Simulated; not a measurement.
Species: neutral californium. Configuration: [Rn] 5f10 7s2.

Method: non-relativistic Kohn-Sham, LDA (Slater exchange, Perdew-Wang correlation), spin-unpolarised, spherical densities, point nucleus; relativity is left out, which matters for an element this heavy; computed with a radial shooting solver on a logarithmic mesh with Libxc functionals.

Energy parts (hartree):
total: -29811.2316
kinetic: 29803.4801
electron-nucleus: -70754.5686
Hartree: 11612.2371
exchange-correlation: -472.3801

Orbitals (lengths in bohr, moments of r in powers of bohr; r(90%) holds 90 % of the orbital's charge):
orbital  occ.  eigenvalue (hartree)  r(90%)   <1/r>
1s          2             -4207.096  0.0274   97.40
2s          2             -739.0793  0.0986   23.16
2p          6             -716.7897  0.0874   23.22
3s          2             -189.9876   0.232   9.171
3p          6             -178.8912   0.224   9.142
3d         10             -158.0904   0.201   9.103
4s          2             -49.32631   0.479   4.205
4p          6             -44.08449   0.481   4.134
4d         10             -34.25879   0.484   3.995
4f         14             -20.53690   0.476   3.782
5s          2             -10.66948   0.961   1.996
5p          6              -8.55424    1.01   1.907
5d         10              -4.80767    1.13   1.708
6s          2              -1.40000    2.23  0.8250
6p          6              -0.83038    2.58  0.7210
5f         10              -0.45165    1.73   1.222
7s          2              -0.12576    6.78  0.2675

The highest occupied level is 7s at -3.422 eV. For comparison, the ionisation energy in NIST's Atomic Spectra Database is 6.282 eV (measured). In exact Kohn-Sham theory the highest level is minus the ionisation energy, but local and semilocal functionals leave it too shallow, through self-interaction and a potential that decays too fast; potentials with the right tail come closer. Summed over all electrons, <r^2> = 104.9 bohr^2, which gives a Langevin (diamagnetic) susceptibility term of -83.1 x 10^-6 cm^3/mol. Virial ratio -V/T = 2.00026. The electron density at the nucleus is 6.8e+05 e/bohr^3.

Beside tabulated values, note that spin-unpolarised runs miss the spin-polarisation part of the exchange energy of open shells.

The run behind this took 0.14 s of wall time on one thread (processor not recorded).
